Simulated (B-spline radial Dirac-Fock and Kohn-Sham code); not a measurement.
## How the binding energies of Th³¹⁺ add up

System: the Th³¹⁺ ion, [Kr] 4d10 4f13; nuclear rms radius 5.7848 fm (A = 232).

Model: Dirac-Fock energy differences between relaxed states, corrected for Breit and QED terms. Program: a radial B-spline solver. The model has no electron correlation. Energies are counted from the vacuum level.

All terms are in eV, carry their sign (relaxation lowers the binding energy) and add up to the binding energy; ⟨r⟩ is the mean radius of the orbital in the initial state.

```tsv
subshell	−ε (Koopmans)	relaxation	Gaunt	retardation	QED	binding energy	⟨r⟩ (bohr)
K	111382.6	-84.92	-490.84	47.04	-236.93	110616.9	0.014
L1	21569.6	-44.93	-59.29	4.56	-38.71	21431.2	0.058
L2	20793.8	-50.36	-100.23	9.79	-2.69	20650.3	0.048
L3	17353.3	-44.93	-64.42	15.12	-4.98	17254.1	0.057
M1	6156.8	-19.92	-12.08	0.95	-9.19	6116.6	0.152
M2	5806.2	-21.31	-20.25	1.68	-0.95	5765.3	0.143
M3	5006.7	-18.53	-12.70	3.12	-1.37	4977.3	0.160
M4	4452.1	-21.78	-9.42	0.97	0.58	4422.4	0.139
M5	4289.0	-20.84	-6.76	1.05	0.17	?	0.144
N1	2227.3	-4.38	-3.23	0.29	-2.51	2217.4	0.328
N2	2069.0	-4.52	-5.22	0.46	-0.25	2059.5	0.326
N3	1854.1	-3.50	-3.15	0.83	-0.37	1847.9	0.358
N4	1599.6	-3.79	-2.03	0.22	0.13	1594.1	0.353
N5	1558.7	-3.47	-1.38	0.25	0.03	1554.1	0.363
N6,7	1222.3	-4.05	-0.30	0.02	0.09	1218.1	0.351
```

Question: Which binding energy belongs in the row of M5?

Answer: 4262.6 eV, the sum of the terms in that row (to rounding).

For the deepest level, K (1s), the Breit terms make up -0.401 % of the binding energy, QED -0.214 % and orbital relaxation -0.077 %.

Going to the tabulated ground configuration of the next ion removes an electron from N6,7 (4f), computed at 1218.1 eV. NIST lists 1160 ± 60 eV as the ionisation energy of this species (theoretical), -58.09 eV from the computed value, within the stated uncertainty.
